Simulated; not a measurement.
Values are calculated unless marked as measured or tabulated.
Bh2+, configuration [Rn] 5f13.5 6d4.5 7s1 (fractional occupations, a model configuration). Code: a radial shooting solver on a logarithmic mesh with Libxc functionals. Model: scalar-relativistic Kohn-Sham, PBEsol, spin-polarised, spherical densities, point nucleus; open shells are filled with parallel spins first (spin-orbit coupling, left out, can overturn this in heavy ions).

Normalised radial functions P(r) = r R(r), r in bohr:

r,7s up
0.002586,0.0671
0.004112,0.0674
0.00654,0.0511
0.0104,0.0094
0.01654,-0.0540
0.02631,-0.0980
0.04185,-0.0439
0.06655,0.1028
0.1058,0.0894
0.1683,-0.1604
0.2677,-0.0167
0.4258,0.2498
0.6772,-0.2535
1.077,-0.2200
1.727,0.5797
2.746,0.6766
4.368,0.2092
6.946,0.0151

7s up: eigenvalue -24.451 eV, 6 radial nodes at r = 0.0112, 0.0485, 0.126, 0.273, 0.559, 1.23 bohr, <r> = 2.50 bohr, 90 % of the charge inside 3.55 bohr.

Timing: the run behind this took 0.43 s on one thread (processor not recorded).
